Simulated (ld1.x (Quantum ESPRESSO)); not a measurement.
**Building the PAW potential for zirconium (Zr) (PBE, scalar-relativistic).**

ld1.x (Quantum ESPRESSO) 7.5 was run on this input:

```
&input
   title='Zr', zed=40., rel=1, dft='PBE', iswitch=3,
   config='[Kr] 4d2 5s1 5p0',
   nld=3, rlderiv=3.55, eminld=-3.0, emaxld=5.0, deld=0.02
 /
 &inputp
   pseudotype=3, lpaw=.true., tm=.true., lloc=-1, rcloc=3.20,
   nlcc=.true., new_core_ps=.true., rcore=1.45,
   which_augfun='BG', rmatch_augfun=2.00,
   file_pseudopw='Zr.UPF', file_wfcaegen='ae.wfc', file_wfcncgen='nc.wfc', file_beta='beta', file_chi='chi', file_wfcusgen='us.wfc'
 /
6
5S  1  0   1.00   0.00  3.05  3.25  0.0
5S  1  0   0.00  -0.15  3.05  3.25  0.0
5P  2  1   0.00   0.00  2.50  3.00  0.0
5P  2  1   0.00   1.30  2.50  3.00  0.0
4D  3  2   2.00   0.00  2.30  3.15  0.0
4D  3  2   0.00  -0.15  2.30  3.15  0.0
 &test
   configts(1)='4d2 5s1 5p0'
 /
```

Command:

```bash
ld1.x < Zr.in > Zr.out
```

Output (shortened: banner, matrices, multipoles, cross overlaps and the repeated all-electron block are left out):

```
Program LD1 v.7.5
     --------------------------- All-electron run ----------------------------

     Zr
     scalar relativistic calculation

     atomic number is 40.00
     dft =PBE   lsd =0 sic =0 latt =0  beta=0.20 tr2=1.0E-14
     Exchange-correlation= PBE
                           (   1   4   3   4   0   0   0)
     mesh =1225 r(mesh) = 100.59681 a.u. xmin = -7.00 dx = 0.01250
     1 Ry =  13.60569312 eV, c = 137.03599908

     n l     nl                  e(Ry)          e(Ha)          e(eV)
     1 0     1S 1( 2.00)     -1310.6194      -655.3097    -17831.8848
     2 0     2S 1( 2.00)      -182.0212       -91.0106     -2476.5240
     2 1     2P 1( 6.00)      -162.3687       -81.1844     -2209.1390
     3 0     3S 1( 2.00)       -30.2413       -15.1207      -411.4544
     3 1     3P 1( 6.00)       -23.8386       -11.9193      -324.3409
     4 0     4S 1( 2.00)        -4.4966        -2.2483       -61.1791
     4 1     4P 1( 6.00)        -2.8768        -1.4384       -39.1410
     3 2     3D 1(10.00)       -13.3316        -6.6658      -181.3863
     4 2     4D 1( 2.00)        -0.7337        -0.3668        -9.9822
     5 0     5S 1( 1.00)        -0.7309        -0.3654        -9.9443
     5 1     5P 1( 0.00)        -0.4602        -0.2301        -6.2615

     final scf error:  8.8E-15 reached in  23 iterations

     Etot =   -7196.542213 Ry,   -3598.271106 Ha,  -97913.944892 eV

     Ekin =    7399.671122 Ry,    3699.835561 Ha,  100677.654493 eV
     Encl =  -17309.385396 Ry,   -8654.692698 Ha, -235506.185849 eV
     Eh   =    2940.646499 Ry,    1470.323250 Ha,   40009.533852 eV
     Exc  =    -227.474437 Ry,    -113.737219 Ha,   -3094.947389 eV

     normalization and overlap integrals

     s(1S/1S) =  1.000000  <r> =   0.0371  <r2> =    0.0019  r(max) =   0.0241
     s(2S/2S) =  1.000000  <r> =   0.1626  <r2> =    0.0312  r(max) =   0.1368
     s(2P/2P) =  1.000000  <r> =   0.1417  <r2> =    0.0245  r(max) =   0.1093
     s(3S/3S) =  1.000000  <r> =   0.4584  <r2> =    0.2410  r(max) =   0.4060
     s(3P/3P) =  1.000000  <r> =   0.4621  <r2> =    0.2489  r(max) =   0.4010
     s(4S/4S) =  1.000000  <r> =   1.2131  <r2> =    1.6691  r(max) =   1.0764
     s(4P/4P) =  1.000000  <r> =   1.3677  <r2> =    2.1464  r(max) =   1.1748
     s(3D/3D) =  1.000000  <r> =   0.4525  <r2> =    0.2477  r(max) =   0.3495
     s(4D/4D) =  1.000000  <r> =   2.1365  <r2> =    5.5499  r(max) =   1.5859
     s(5S/5S) =  1.000000  <r> =   3.4278  <r2> =   13.2670  r(max) =   3.0000
     s(5P/5P) =  1.000000  <r> =   4.2925  <r2> =   20.8610  r(max) =   3.7103

     ------------------------ End of All-electron run ------------------------

     --------------------- Generating PAW atomic setup --------------------

      Generating local potential from pseudized AE potential:
      Matching radius rcloc =   3.2000

      Local pseudo, rcloc= 3.194 Estimated cut-off energy=     2.27 Ry

      Computing core charge for nlcc:

       r > 1.45 : true rho core
      Core charge pseudized with two Bessel functions
      Integrated core pseudo-charge :  11.71
      Wfc-us  5S rcutus= 3.274  Estimated cut-off energy=     4.30 Ry
      Wfc-us  5S rcutus= 3.274  Estimated cut-off energy=     5.43 Ry
      Wfc-us  5P rcutus= 2.963  Estimated cut-off energy=     8.00 Ry
      Wfc-us  5P rcutus= 2.963  Estimated cut-off energy=    10.88 Ry
      Wfc-us  4D rcutus= 3.115  Estimated cut-off energy=    12.14 Ry
      Wfc-us  4D rcutus= 3.115  Estimated cut-off energy=    20.71 Ry

     Required augmentation: BG   radius:    2.000000
     Message from routine us2paw:
     WARNING: using Bloechl style augmentation functions is not a good idea, as analytical overlap are not implemented in pwscf: use BESSEL or GAUSS instead.
     Message from routine us2paw:
     WARNING: using Bloechl style augmentation functions is not a good idea, as analytical overlap are not implemented in pwscf: use BESSEL or GAUSS instead.
     Message from routine us2paw:
     WARNING: using Bloechl style augmentation functions is not a good idea, as analytical overlap are not implemented in pwscf: use BESSEL or GAUSS instead.
     Message from routine us2paw:
     WARNING: using Bloechl style augmentation functions is not a good idea, as analytical overlap are not implemented in pwscf: use BESSEL or GAUSS instead.
     [... 1 repeated lines left out ...]
     WARNING: using Bloechl style augmentation functions is not a good idea, as analytical overlap are not implemented in pwscf: use BESSEL or GAUSS instead.
     [... 1 repeated lines left out ...]
     WARNING: using Bloechl style augmentation functions is not a good idea, as analytical overlap are not implemented in pwscf: use BESSEL or GAUSS instead.
     [... 1 repeated lines left out ...]
     WARNING: using Bloechl style augmentation functions is not a good idea, as analytical overlap are not implemented in pwscf: use BESSEL or GAUSS instead.
     [... 1 repeated lines left out ...]
     WARNING: using Bloechl style augmentation functions is not a good idea, as analytical overlap are not implemented in pwscf: use BESSEL or GAUSS instead.
     [... 1 repeated lines left out ...]
     WARNING: using Bloechl style augmentation functions is not a good idea, as analytical overlap are not implemented in pwscf: use BESSEL or GAUSS instead.
     [... 1 repeated lines left out ...]
     WARNING: using Bloechl style augmentation functions is not a good idea, as analytical overlap are not implemented in pwscf: use BESSEL or GAUSS instead.
     [... 1 repeated lines left out ...]
     WARNING: using Bloechl style augmentation functions is not a good idea, as analytical overlap are not implemented in pwscf: use BESSEL or GAUSS instead.
     [... 1 repeated lines left out ...]
     WARNING: using Bloechl style augmentation functions is not a good idea, as analytical overlap are not implemented in pwscf: use BESSEL or GAUSS instead.
     [... 1 repeated lines left out ...]
     WARNING: using Bloechl style augmentation functions is not a good idea, as analytical overlap are not implemented in pwscf: use BESSEL or GAUSS instead.
     [... 1 repeated lines left out ...]
     WARNING: using Bloechl style augmentation functions is not a good idea, as analytical overlap are not implemented in pwscf: use BESSEL or GAUSS instead.
     [... 1 repeated lines left out ...]
     WARNING: using Bloechl style augmentation functions is not a good idea, as analytical overlap are not implemented in pwscf: use BESSEL or GAUSS instead.
     [... 1 repeated lines left out ...]
     WARNING: using Bloechl style augmentation functions is not a good idea, as analytical overlap are not implemented in pwscf: use BESSEL or GAUSS instead.
     [... 1 repeated lines left out ...]
     WARNING: using Bloechl style augmentation functions is not a good idea, as analytical overlap are not implemented in pwscf: use BESSEL or GAUSS instead.
     [... 1 repeated lines left out ...]
     WARNING: using Bloechl style augmentation functions is not a good idea, as analytical overlap are not implemented in pwscf: use BESSEL or GAUSS instead.
     [... 1 repeated lines left out ...]
     WARNING: using Bloechl style augmentation functions is not a good idea, as analytical overlap are not implemented in pwscf: use BESSEL or GAUSS instead.
     [... 1 repeated lines left out ...]
     WARNING: using Bloechl style augmentation functions is not a good idea, as analytical overlap are not implemented in pwscf: use BESSEL or GAUSS instead.
     [... 1 repeated lines left out ...]
     WARNING: using Bloechl style augmentation functions is not a good idea, as analytical overlap are not implemented in pwscf: use BESSEL or GAUSS instead.
     [... 1 repeated lines left out ...]
     WARNING: using Bloechl style augmentation functions is not a good idea, as analytical overlap are not implemented in pwscf: use BESSEL or GAUSS instead.
     [... 1 repeated lines left out ...]
     WARNING: using Bloechl style augmentation functions is not a good idea, as analytical overlap are not implemented in pwscf: use BESSEL or GAUSS instead.
     [... 1 repeated lines left out ...]
     WARNING: using Bloechl style augmentation functions is not a good idea, as analytical overlap are not implemented in pwscf: use BESSEL or GAUSS instead.
     [... 1 repeated lines left out ...]
     WARNING: using Bloechl style augmentation functions is not a good idea, as analytical overlap are not implemented in pwscf: use BESSEL or GAUSS instead.
     [... 1 repeated lines left out ...]
     WARNING: using Bloechl style augmentation functions is not a good idea, as analytical overlap are not implemented in pwscf: use BESSEL or GAUSS instead.
     Gaussians generated with zeta:     7.735352

     Estimated PAW energy = -230.061706 Ryd

     ------------------- End of pseudopotential generation -------------------

     Computing logarithmic derivative in   3.55157
     Computing logarithmic derivative in   3.55157
     Computing the partial wave expansion
     R is outside the sphere for l=    0 j= 0.00
     R is outside the sphere for l=    0 j= 0.00
     R is outside the sphere for l=    1 j= 0.00
     R is outside the sphere for l=    1 j= 0.00
     R is outside the sphere for l=    2 j= 0.00
     R is outside the sphere for l=    2 j= 0.00

     ---------------------- Testing the pseudopotential ----------------------

     Zr
     scalar relativistic calculation

     atomic number is 40.00   valence charge is  4.00
     dft = SLA  PW   PBX  PBC   lsd =0 sic =0 latt =0  beta=0.20 tr2=1.0E-14
     mesh =1225 r(mesh) = 100.59681 xmin = -7.00 dx = 0.01250

     n l     nl             e AE (Ry)        e PS (Ry)    De AE-PS (Ry)
     3 2     4D   1( 2.00)       -0.73368       -0.73368        0.00000
     1 0     5S   1( 1.00)       -0.73090       -0.73090        0.00000
     2 1     5P   1( 0.00)       -0.46021       -0.46021        0.00000

     eps = 4.2E-15  iter =  3

     Etot =   -7196.542213 Ry,   -3598.271106 Ha,  -97913.944892 eV
     Etotps =  -230.061707 Ry,    -115.030854 Ha,   -3130.148985 eV

     Ekin =      15.236192 Ry,       7.618096 Ha,     207.298955 eV
     Encl =     -21.022930 Ry,     -10.511465 Ha,    -286.031531 eV
     Ehrt =       3.199467 Ry,       1.599734 Ha,      43.530968 eV
     Ecxc =    -227.474437 Ry,    -113.737218 Ha,   -3094.947377 eV
     (Ecc =     -16.260689 Ry,      -8.130345 Ha,    -221.237951 eV)

     ---------------------- End of pseudopotential test ----------------------
```

Generation and configuration tests took about 1.3 s on one core of a shared server CPU.

Transferability test of the new file with ld1.x, input:

```
&input
   title='Zr', zed=40., rel=1, dft='PBE', iswitch=2,
   config='[Kr] 4d2 5s1 5p0'
 /
 &test
   file_pseudo='Zr.UPF', nconf=8,
   configts(1)='4d2 5s1 5p0',
   configts(2)='4d2 5s2 5p0',
   configts(3)='4d2 5s0 5p0',
   configts(4)='4d1 5s0 5p0',
   configts(5)='4d2.5 5s1.5 5p0',
   configts(6)='4d1 5s2 5p1',
   configts(7)='4d1 5s2 5p0',
   configts(8)='4d2 5s0 5p1'
 /
```

```bash
ld1.x < Zr.test.in > Zr.test.out
```

Pseudopotential blocks of its output, shortened (energy terms left out; the distinct warnings before each block abridged to one line each):

```
     ---------------------- Testing the pseudopotential ----------------------

     n l     nl             e AE (Ry)        e PS (Ry)    De AE-PS (Ry)
     3 2     4D   1( 2.00)       -0.73368       -0.73368        0.00000
     1 0     5S   1( 1.00)       -0.73090       -0.73090        0.00000
     2 1     5P   1( 0.00)       -0.46021       -0.46021        0.00000

     eps = 4.2E-15  iter =  3

     Etot =   -7196.542213 Ry,   -3598.271106 Ha,  -97913.944892 eV
     Etotps =  -230.061707 Ry,    -115.030854 Ha,   -3130.148985 eV

     ---------------------- End of pseudopotential test ----------------------

          ---------------------- Testing the pseudopotential ----------------------

     n l     nl             e AE (Ry)        e PS (Ry)    De AE-PS (Ry)
     3 2     4D   1( 2.00)       -0.26451       -0.26171       -0.00281
     1 0     5S   1( 2.00)       -0.32628       -0.32680        0.00052
     2 1     5P   1( 0.00)       -0.10799       -0.10793       -0.00006

     eps = 3.4E-15  iter = 12

     Etot =   -7197.066779 Ry,   -3598.533389 Ha,  -97921.081979 eV
     Etotps =  -230.586534 Ry,    -115.293267 Ha,   -3137.289615 eV
     dEtot_ae =      -0.524566 Ry
     dEtot_ps =      -0.524827 Ry,   Delta E=       0.000260 Ry

     ---------------------- End of pseudopotential test ----------------------

          Warning: n=2, l=1 expected 0 nodes, found 1
     ---------------------- Testing the pseudopotential ----------------------

     n l     nl             e AE (Ry)        e PS (Ry)    De AE-PS (Ry)
     3 2     4D   1( 2.00)       -1.27152       -1.27691        0.00540  !
     1 0     5S   1( 0.00)       -1.17881       -1.18101        0.00220
     2 1     5P   1( 0.00)       -0.85757       -0.85757        0.00000

     eps = 1.8E-17  iter =  9

     Etot =   -7195.591120 Ry,   -3597.795560 Ha,  -97901.004620 eV
     Etotps =  -229.109802 Ry,    -114.554901 Ha,   -3117.197655 eV
     dEtot_ae =       0.951093 Ry
     dEtot_ps =       0.951905 Ry,   Delta E=      -0.000813 Ry

     ---------------------- End of pseudopotential test ----------------------

          Warning: n=3, l=2 expected 0 nodes, found 1
     ---------------------- Testing the pseudopotential ----------------------

     n l     nl             e AE (Ry)        e PS (Ry)    De AE-PS (Ry)
     3 2     4D   1( 1.00)       -2.07285       -2.12205        0.04919  !
     1 0     5S   1( 0.00)       -1.78561       -1.81061        0.02500  !
     2 1     5P   1( 0.00)       -1.39421       -1.39421        0.00000

     eps = 4.5E-15  iter = 10

     Etot =   -7193.928092 Ry,   -3596.964046 Ha,  -97878.377969 eV
     Etotps =  -227.422190 Ry,    -113.711095 Ha,   -3094.236522 eV
     dEtot_ae =       2.614121 Ry
     dEtot_ps =       2.639517 Ry,   Delta E=      -0.025397 Ry

     ---------------------- End of pseudopotential test ----------------------
```

The test run then stopped with an error in new_paw_hamiltonian: “negative rho”.
